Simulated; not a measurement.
Cr+, configuration [Ar] 3d5. Calculated with a radial shooting solver on a logarithmic mesh with Libxc functionals: scalar-relativistic Kohn-Sham, r2SCAN, spin-polarised, spherical densities, finite nucleus; open shells are filled with parallel spins first; meta-GGA in the generalised Kohn-Sham scheme; Fermi nuclear charge, rms radius 3.6452 fm.

Unscreened Slater integrals over Kohn-Sham orbitals (cm^-1). They are taken over the spin-up orbitals.

F0(3d,3d): 151290
F2(3d,3d): 67441
F4(3d,3d): 41489
F0(3d,3p): 173600
F2(3d,3p): 79471
G1(3d,3p): 98810
G3(3d,3p): 59011
F0(3d,3s): 178320
G2(3d,3s): 73968
F0(3d,2p): 218990
F2(3d,2p): 35785
G1(3d,2p): 24764
G3(3d,2p): 14008
F0(3p,3p): 204860
F2(3p,3p): 102430
F0(3p,3s): 211480
G1(3p,3s): 140240
F0(3p,2p): 279320
F2(3p,2p): 53532
G0(3p,2p): 20811
G2(3p,2p): 21619
F0(3s,3s): 218810
F0(3s,2p): 291490
G1(3s,2p): 23324
F0(2p,2p): 771680
F2(2p,2p): 362680

Derived for the open shells (J is the average intra-shell exchange parameter used in DFT+U). 3d: Racah B = F2/49 - 5 F4/441 = 906.0 cm^-1, C = 35 F4/441 = 3293 cm^-1, C/B = 3.63, F4/F2 = 0.615, J = (F2 + F4)/14 = 7781 cm^-1.

The calculation behind this took 0.19 s of wall time on one thread (processor not recorded).
